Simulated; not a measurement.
Family: Si29H36 with surface Si-H replaced by Si-Cl. All species are isolated molecules in the gas phase. Each species was relaxed from one start; no search for lower structures was made at this level.

The dipole moment from two functionals at the same geometries (PBE-D3(BJ)/def2-SVP), both: PBE-D3(BJ)/def2-SVP and PBE0-D3(BJ)/def2-SVP.

| species | PBE0-D3(BJ)/def2-SVP (D) |
|---|---|
| 0 of 12 monohydride sites (Si29H36 nanodot) | 0.00 |
| 1 of 12 monohydride sites (Si29H35(Cl)1 nanodot, groups spread as far apart as possible) | 1.53 |
| 4 of 12 monohydride sites (Si29H32(Cl)4 nanodot, groups spread as far apart as possible) | 0.00 |
| 6 of 12 monohydride sites (Si29H30(Cl)6 nanodot, groups spread as far apart as possible) | 1.79 |

Question: What does PBE-D3(BJ)/def2-SVP give for each?

Answer: 
- 0 of 12 monohydride sites (Si29H36 nanodot): 0.00
- 1 of 12 monohydride sites (Si29H35(Cl)1 nanodot, groups spread as far apart as possible): 1.34
- 4 of 12 monohydride sites (Si29H32(Cl)4 nanodot, groups spread as far apart as possible): 0.00
- 6 of 12 monohydride sites (Si29H30(Cl)6 nanodot, groups spread as far apart as possible): 1.56
Over these rows, drawn at random from the members with no instability flagged (it was tested for open shells, ions and some series alone), PBE minus PBE0-D3(BJ): mean -0.11 D, from -0.23 D to 0.00 D.
